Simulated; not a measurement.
`FC(F)(F)C1=CC(C(F)(F)F)=[O+][In-]([F])([F])[O]1` + `OB(O)F` → `O[B-]1(F)OC(C(F)(F)F)=CC(C(F)(F)F)=[O+]1` + `[OH][In]([F])[F]`  (substitution at a C–O bond)

Gas-phase electronic energies from the program, PBE0-D4/def2-TZVP geometries. CCSD(T)/CBS adds triple-zeta CCSD(T) − MP2 to the extrapolated MP2 energy (def2 sets, frozen cores). Functionals use def2-TZVPP. B3LYP here is the variant with VWN-RPA as its local correlation; programs differ in this. HSE06 is defined as in plane-wave codes. def2 core potentials past Kr. For In outer-core shells are correlated without core-valence functions, which leaves a few kJ/mol of doubt a bond. One conformer a species, not always the lowest.

`FC(F)(F)C1=CC(C(F)(F)F)=[O+][In-]([F])([F])[O]1`:

Z-matrix (Å, degrees):
```
C
F 1 1.328
F 1 1.330 2 108.3
F 1 1.329 2 108.7 3 -117.5
C 1 1.540 2 109.6 3 122.8
C 5 1.390 1 118.7 2 -120.5
O 5 1.258 1 112.5 2 59.5
C 6 1.390 5 123.6 1 -180.0
H 6 1.078 5 118.2 1 0.0
In 7 2.109 5 125.6 1 -180.0
O 8 1.258 6 128.8 5 -0.0
C 8 1.541 6 118.7 5 180.0
F 10 1.924 7 109.5 5 109.7
F 10 1.924 7 109.5 5 -109.8
F 12 1.328 8 109.6 6 120.5
F 12 1.330 8 112.3 6 0.0
F 12 1.329 8 109.6 6 -120.4
```

`OB(O)F`:

```xyz
6

O    -1.051   -0.349   -0.108
B     0.219    0.005    0.225
O     1.043    0.605   -0.663
F     0.690   -0.234    1.449
H    -1.528   -0.766    0.614
H     0.626    0.739   -1.517
```

`O[B-]1(F)OC(C(F)(F)F)=CC(C(F)(F)F)=[O+]1`:

Z-matrix (Å, degrees):
```
B
F 1 1.353
O 1 1.545 2 107.6
O 1 1.545 2 107.6 3 -112.8
O 1 1.387 2 119.0 3 123.6
C 3 1.262 1 122.6 2 -137.3
C 4 1.262 1 122.6 2 137.3
H 5 0.958 1 112.7 2 0.0
C 6 1.530 3 113.9 1 -170.9
C 6 1.384 3 124.7 1 11.0
C 7 1.530 4 113.9 1 170.9
F 9 1.331 6 111.1 3 178.8
F 9 1.328 6 109.9 3 -61.2
F 9 1.327 6 110.1 3 58.6
H 10 1.076 6 122.1 3 180.0
F 11 1.331 7 111.1 4 -179.0
F 11 1.327 7 110.1 4 -58.8
F 11 1.328 7 109.9 4 60.9
```

`[OH][In]([F])[F]`:

Z-matrix (Å, degrees):
```
In
O 1 1.954
F 1 1.935 2 121.1
F 1 1.922 2 123.4 3 -180.0
H 2 0.962 1 111.3 3 -0.0
```

Problem. Is it downhill or uphill in electronic energy at CCSD(T)/CBS, and by how much? (An estimate is asked.)

Solution. Computed: Uphill: ΔE = +1.34 eV.

Problem. What do these levels give: BLYP-D4, B97M-V, HSE06-D4, r2SCAN, PBE0, B3LYP, HSE06, BHLYP, MP2/def2-TZVPP, CCSD/def2-TZVPP, HF/def2-QZVPP, MP2/def2-QZVPP? (Estimate.)

Solution. The program gave: BLYP-D4 1.15, B97M-V 1.22, HSE06-D4 1.18, r2SCAN 1.19, PBE0 1.18, B3LYP 1.24, HSE06 1.18, BHLYP 1.38, MP2/def2-TZVPP 1.24, CCSD/def2-TZVPP 1.32, HF/def2-QZVPP 1.65, MP2/def2-QZVPP 1.29 eV.

Largest T1 diagnostic among the species: 0.018.

At CCSD(T), def2-SVP lies +0.19 eV from the extrapolated value and def2-TZVPP −0.07 eV. From BLYP to BHLYP (50 % exact exchange), in def2-TZVPP and without D4, ΔE moves by +0.23 eV.

Wall-clock times of runs on species here (5 to 18 atoms): HSE06-D4/def2-TZVPP single point, 1.4 s on 2 threads; PBE0-D4/def2-TZVPP single point (4 runs), 1.2 to 4.1 s each on 2 to 11 threads, plus one NVIDIA H100 GPU for 2 of the runs; B97M-V/def2-TZVPP single point (4 runs), 3.3 to 4.5 s each on 2 to 11 threads, plus one NVIDIA H100 GPU for 2 of the runs; MP2/def2-QZVPP single point (4 runs), 4.8 to 7 s each on 2 to 11 threads, plus one NVIDIA H100 GPU for 2 of the runs; PBE0-D4/def2-TZVP relaxation (4 runs), 9.5 to 37 s each on 2 to 11 threads, plus one NVIDIA H100 GPU for 2 of the runs; CCSD(T)/def2-TZVPP single point (4 runs), 15 s to 1.9 min each on 2 to 11 threads, plus one NVIDIA H100 GPU for 2 of the runs. They ran on AMD EPYC 7R13 or Arm Neoverse V1 (where recorded). Some hosts were shared, so the times are rough. The program was a development build.
